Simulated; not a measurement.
Species: Rf8+. Configuration: [Rn] 5f10 (the NIST ground configuration). Method: Dirac Kohn-Sham, PBE, spin-unpolarised, spherical densities, finite nucleus; open shells fill j = l - 1/2 first; Fermi nuclear charge, rms radius 5.95 fm (estimated from 0.836 A^(1/3) + 0.57 fm); computed with a radial shooting solver on a logarithmic mesh with Libxc functionals.

X-ray form factor f0, the Fourier transform of the density (f0(0) = 96):

sin(theta)/lambda (1/angstrom),f0 (electrons)
0.05,95.388
0.1,93.611
0.15,90.836
0.2,87.305
0.25,83.290
0.3,79.053
0.4,70.724
0.5,63.360
0.6,57.217
0.8,47.885
1,41.091
1.25,34.689
1.5,29.651
2,21.909

The calculation behind this took 0.17 s (wall time) on one thread (processor not recorded).
